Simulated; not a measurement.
Reactions of AlClH2O (`[OH][AlH][Cl]`).

Gas-phase electronic energies from the program, PBE0-D4/def2-TZVP geometries. CBS: MP2 limit from def2 TZ/QZ plus the TZ coupled-cluster correction, frozen cores. This one scheme is used for every species, atoms too. Functionals use def2-TZVPP. Open shells (•) are unrestricted, without spin–orbit coupling. Spin–orbit coupling would lower the free atoms: a little for Cl. Bonds to Ga, Ge, Se are less sure, by a few kJ/mol each and by 10 to 20 or more in all where they break to atoms, as the def2 sets lack core-valence functions. Scalar relativity is left out up to krypton. One conformer a species, not always the lowest. Close contacts that the SMILES don't draw, and that count in the energies: O···Ga 2.13 Å in `B[CH]([GaH2])CO`.

| reaction | CCSD/CBS(def2) (eV) | B2PLYP (eV) | r2SCAN-D4 (eV) |
| --- | --- | --- | --- |
| `[OH][AlH][Cl]` + `BO[SiH2][GeH3]` → `B[O][AlH][OH]` + `Cl[SiH2][GeH3]` | 0.17 | 0.14 | 0.15 |
| `[OH][AlH][Cl]` + Cl• → `[O][AlH][Cl]`• + HCl | 0.99 | 0.98 | 0.81 |
| `[OH][AlH][Cl]` + `CCCC(=O)OC` → `C[O][AlH][Cl]` + `CCCC(=O)O` | 0.19 | 0.18 | 0.19 |
| `[OH][AlH][Cl]` + `OCF` → `[OH][AlH][O]CF` + HCl | 0.28 | 0.26 | 0.28 |
| `[OH][AlH][Cl]` + `[SiH3]`• → `[O][AlH][Cl]`• + SiH₄ | 1.39 | 1.39 | 1.42 |
| `[OH][AlH][Cl]` + `C#N` → `N#[C][AlH][OH]` + HCl | 1.03 | 1.02 | 1.05 |
| `[OH][AlH][Cl]` + `CC(C)N` → `CC(C)[NH][AlH][Cl]` + H₂O | 0.46 | 0.51 | 0.48 |
| `[OH][AlH][Cl]` + NH₃ → `[NH2][AlH][Cl]` + H₂O | 0.44 | 0.49 | 0.47 |
| `[OH][AlH][Cl]` + `B[CH]([GaH2])CO` → `O[CH2][Al]([OH])[Cl]` + `B[CH2][GaH2]` | 0.37 | 0.32 | 0.37 |
| `[OH][AlH][Cl]` + `[SiH3][SeH]` → `[OH][AlH][SiH2][SeH]` + HCl | 1.70 | 1.74 | 1.68 |

Task: Give the CCSD(T)/CBS values in the same order. (Estimate.)

Result: the program gave: 0.17, 1.00, 0.20, 0.27, 1.45, 1.02, 0.44, 0.44, 0.40, 1.67 eV.

Largest T1 diagnostic: 0.015, for `[SiH3]`•.

Wall times of runs on species here (2 to 17 atoms): PBE0-D4/def2-TZVPP single point (25 runs), 0.2 to 6.5 s each on 2 to 4 threads, plus one NVIDIA H100 GPU for 4 of the runs; PBE0-D4/def2-TZVP vibrational analysis (19 runs), 0.8 s to 2.7 min each on 2 to 4 threads. They ran on various AMD EPYC, Arm Neoverse and Intel Xeon processors (where recorded). Some hosts and some GPUs were shared, and the program was a development build.
